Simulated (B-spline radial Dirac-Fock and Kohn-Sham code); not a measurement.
**Binding energies of Pa⁺**

System: protactinium as Pa⁺, configuration [Rn] 5f2 6d2 (an excited configuration); nuclear rms radius 5.6995 fm (A = 231).

The run's input, task.json:

```json
{"items": [{
  "Z": 91,
  "q": 1,
  "cfg": [[1, 0, 2], [2, 0, 2], [2, 1, 6], [3, 0, 2], [3, 1, 6], [3, 2, 10], [4, 0, 2], [4, 1, 6], [4, 2, 10], [4, 3, 14], [5, 0, 2], [5, 1, 6], [5, 2, 10], [5, 3, 2], [6, 0, 2], [6, 1, 6], [6, 2, 2]],
  "A": 231,
  "rrms": 5.6995,
  "do": ["binding"]
}]}
```

Run with: `python xray_run.py task.json out`

Method: Dirac-Fock ΔSCF + Breit + QED. Computed with a radial atomic solver. No correlation. Energies are counted from the vacuum level.

All terms are in eV, carry their sign (relaxation lowers the binding energy) and add up to the binding energy; ⟨r⟩ is the mean radius of the orbital in the initial state.

| subshell | −ε (Koopmans) | relaxation | Gaunt | retardation | QED | binding energy | ⟨r⟩ (bohr) |
| --- | --- | --- | --- | --- | --- | --- | --- |
| 1s | 113416.2 | -104.64 | -511.16 | 49.28 | -246.22 | 112603.4 | 0.014 |
| 2s | 21284.3 | -63.13 | -61.63 | 4.75 | -40.42 | 21123.9 | 0.057 |
| 2p1/2 | 20488.8 | -68.87 | -104.21 | 10.07 | -2.93 | 20322.9 | 0.047 |
| 2p3/2 | 16859.2 | -63.01 | -66.43 | 15.71 | -5.19 | 16740.2 | 0.057 |
| 3s | 5438.7 | -36.15 | -12.03 | 0.91 | -9.51 | 5381.9 | 0.149 |
| 3p1/2 | 5078.3 | -37.71 | -20.48 | 1.62 | -0.96 | 5020.8 | 0.141 |
| 3p3/2 | 4235.7 | -34.48 | -12.57 | 3.15 | -1.38 | 4190.4 | 0.159 |
| 3d3/2 | 3665.8 | -38.15 | -9.09 | 0.88 | 0.67 | 3620.1 | 0.137 |
| 3d5/2 | 3495.2 | -37.08 | -6.33 | 0.96 | 0.25 | 3453.0 | 0.143 |
| 4s | 1423.7 | -17.19 | -2.67 | 0.20 | -2.50 | 1401.6 | 0.326 |
| 4p1/2 | 1260.8 | -17.33 | -4.69 | 0.35 | -0.19 | 1239.0 | 0.324 |
| 4p3/2 | 1039.6 | -15.62 | -2.56 | 0.74 | -0.31 | 1021.9 | 0.359 |
| 4d3/2 | 778.4 | -15.86 | -1.40 | 0.11 | 0.20 | 761.5 | 0.357 |
| 4d5/2 | 737.3 | -15.36 | -0.75 | 0.13 | 0.10 | 721.4 | 0.367 |
| 4f5/2 | 393.2 | -16.09 | 0.18 | -0.10 | 0.18 | 377.4 | 0.359 |
| 4f7/2 | 382.8 | -15.82 | 0.47 | -0.10 | 0.14 | 367.5 | 0.364 |
| 5s | 331.0 | -7.41 | -0.52 | 0.03 | -0.60 | 322.5 | 0.687 |
| 5p1/2 | 265.9 | -7.11 | -0.92 | 0.06 | -0.02 | 257.9 | 0.716 |
| 5p3/2 | 214.7 | -6.32 | -0.43 | 0.15 | -0.05 | 208.0 | 0.791 |
| 5d3/2 | 116.0 | -5.56 | -0.11 | 0.00 | 0.06 | 110.4 | 0.892 |
| 5d5/2 | 108.2 | -5.32 | 0.01 | 0.00 | 0.03 | 102.9 | 0.920 |
| 5f | 12.09 | -2.44 | 0.11 | -0.02 | 0.02 | 9.77 | 1.578 |
| 6s | 60.10 | -2.18 | -0.09 | 0.00 | -0.12 | 57.72 | 1.544 |
| 6p1/2 | 39.57 | -1.84 | -0.14 | 0.01 | 0.00 | 37.59 | 1.714 |
| 6p3/2 | 30.65 | -1.41 | -0.05 | 0.02 | -0.01 | 29.20 | 1.939 |
| 6d | 9.67 | -0.35 | 0.00 | 0.00 | 0.00 | 9.32 | 3.212 |

For the deepest level, K (1s), the Breit terms make up -0.410 % of the binding energy, QED -0.219 % and orbital relaxation -0.093 %.

Spin-orbit splittings: 2p 3582.6 eV, 3p 830.4 eV, 3d 167.1 eV, 4p 217.1 eV, 4d 40.03 eV, 4f 9.94 eV, 5p 49.91 eV, 5d 7.42 eV.
